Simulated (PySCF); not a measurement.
A side-by-side comparison of computed properties.

First species: C4H11N.
SMILES with atom numbers: `[CH3:1][C:2]([CH3:3])([CH3:4])[NH2:5]` (hydrogens: H6, H7, H8 on C1; H9, H10, H11 on C3; H12, H13, H14 on C4; H15, H16 on N5)

Geometry (GFN2-xTB, Å), atoms numbered from 1 in this order:
```
atom  x, y, z in Å
C1    -0.8334   -1.0971   -0.4791
C2     0.0032    0.0441    0.1239
C3    -0.3482    1.3625   -0.5688
C4     1.4935   -0.2545   -0.0529
N5    -0.2431    0.2193    1.5522
H6    -1.8965   -0.9045   -0.3392
H7    -0.6397   -1.1928   -1.5444
H8    -0.5889   -2.0440    0.0003
H9    -1.4124    1.5685   -0.4766
H10    0.2014    2.1759   -0.1036
H11   -0.0931    1.3192   -1.6242
H12    1.7505   -0.3053   -1.1073
H13    1.7513   -1.2033    0.4136
H14    2.0795    0.5306    0.4165
H15   -1.2236    0.4185    1.7202
H16   -0.0082   -0.6280    2.0581
```

Second species: C₅H₈F₂O₂.
SMILES: `O(/C=C/OCC)C(F)F`

Levels: PBE0/pcSseg-1 for dipole moment, HOMO energy, LUMO energy and HOMO–LUMO gap; GFN2-xTB for rotational constant A and rotational constant C. Geometries: GFN2-xTB. Each species is one conformer at its optimised geometry, gas phase, non-relativistic unless stated. Electronic properties by PySCF.

The conformers computed, where there is a choice (atom-mapped SMILES and torsion angles):
- `[CH3:1][C:2]([CH3:3])([CH3:4])[NH2:5]`: H–N5–C2–C1 -59°, H–N5–C2–C1 60°
- `[CH3:1][CH2:2][O:3]/[CH:4]=[CH:5]/[O:6][CH:7]([F:8])[F:9]`: C1–C2–O3–C4 -179°, C2–O3–C4–C5 -2°, C4–C5–O6–C7 21°, C5–O6–C7–F8 164°

```
             property   column X   column Y
        dipole moment     3.54 D     1.20 D
          HOMO energy   -6.72 eV   -6.69 eV
          LUMO energy    0.74 eV    1.21 eV
        HOMO–LUMO gap    7.46 eV    7.90 eV
rotational constant A  6.013 GHz  4.633 GHz
rotational constant C  0.543 GHz  4.508 GHz
```

Q: Which column belongs to which species?

A: Column X is the second species and column Y the first. The first has 16 atoms and 42 electrons, the second 17 and 72.

Q: How does each property change from the first species to the second?

A: dipole moment +2.34 D; HOMO energy -0.03 eV; LUMO energy -0.47 eV; HOMO–LUMO gap -0.44 eV; rotational constant A +1.380 GHz; rotational constant C -3.965 GHz.

On the first: The dipole matches unit charges of opposite sign 0.25 Å apart (1 e·Å = 4.8032 D). A dipole of 1.20 D is allowed in Cs, and pure rotational transitions are dipole-allowed.

On the second: In atomic units the dipole is 1.39 e·bohr (1 au = 2.5417 D). A dipole of 3.54 D is allowed in C1, and pure rotational transitions are dipole-allowed.

Cost: of two timed runs behind this (PBE0/pcSseg-1 NMR shielding; inputs of 16 to 17 atoms), the shorter took 24 s of wall time and the longer 49 s, on one thread (processor not recorded).
